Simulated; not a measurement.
Program: an electronic-structure code.

Input:

```yaml
crystal:
  periodic: [false, false, false]
  atoms:
    - { symbol: Si, position_ang: [-1.3468, 0.6721, -0.8224] }
    - { symbol: As, position_ang: [0.6943, -0.0901, -1.4308] }
    - { symbol: Sn, position_ang: [1.0863, -1.0036, 0.9484] }
    - { symbol: H, position_ang: [-2.2426, -0.4029, -0.6513] }
    - { symbol: H, position_ang: [-1.9002, 1.5905, -1.9145] }
    - { symbol: H, position_ang: [-1.2901, 1.4908, 0.4202] }
    - { symbol: H, position_ang: [1.4101, 1.2817, -1.0986] }
    - { symbol: H, position_ang: [0.1514, -2.396, 1.2196] }
    - { symbol: H, position_ang: [0.7128, 0.2467, 2.1756] }
    - { symbol: H, position_ang: [2.808, -1.4404, 1.1567] }
basis:
  gaussian: { orbitals: def2-SVP }
hamiltonian:
  xc: hf
neb:
  order_check: false
  images: 5
  f_tol: 0.05
  max_iterations: 8
  final_atoms:
    - { symbol: Si, position: [-1.3468, 0.6721, -0.8224] }
    - { symbol: As, position: [0.6943, -0.0901, -1.4308] }
    - { symbol: Sn, position: [-0.37948, -1.59471, -3.22855] }
    - { symbol: H, position: [-2.2426, -0.4029, -0.6513] }
    - { symbol: H, position: [-1.9002, 1.5905, -1.9145] }
    - { symbol: H, position: [-1.2901, 1.4908, 0.4202] }
    - { symbol: H, position: [0.68661, -1.24997, -0.35414] }
    - { symbol: H, position: [-0.92093, -0.66658, -4.54452] }
    - { symbol: H, position: [-1.73261, -2.54175, -2.53507] }
    - { symbol: H, position: [0.82307, -2.77131, -3.83512] }
  initial_path: idpp
```

Launched with:

```bash
$ dft run input.yaml --threads 2 --pin off --max-ram 3072MiB --backend cpu --events-out ev --progress --plain --runs-dir out
```

Q: What does the program answer?

A: The input was rejected before any iteration.

```
Error: 10 input errors — fix all and re-run
  1. invalid value for `neb.final_atoms`: atom 0 takes position alone, and under basis.gaussian position_ang alone
  2. invalid value for `neb.final_atoms`: atom 1 takes position alone, and under basis.gaussian position_ang alone
  3. invalid value for `neb.final_atoms`: atom 2 takes position alone, and under basis.gaussian position_ang alone
  4. invalid value for `neb.final_atoms`: atom 3 takes position alone, and under basis.gaussian position_ang alone
  5. invalid value for `neb.final_atoms`: atom 4 takes position alone, and under basis.gaussian position_ang alone
  6. invalid value for `neb.final_atoms`: atom 5 takes position alone, and under basis.gaussian position_ang alone
  7. invalid value for `neb.final_atoms`: atom 6 takes position alone, and under basis.gaussian position_ang alone
  8. invalid value for `neb.final_atoms`: atom 7 takes position alone, and under basis.gaussian position_ang alone
  9. invalid value for `neb.final_atoms`: atom 8 takes position alone, and under basis.gaussian position_ang alone
 10. invalid value for `neb.final_atoms`: atom 9 takes position alone, and under basis.gaussian position_ang alone
```

Run time: the run behind this (10 atoms in its input) lasted 0.02 s of wall time on 2 threads of Intel Xeon 6975P-C (Granite Rapids). The host was shared with other jobs. The program was a development build.
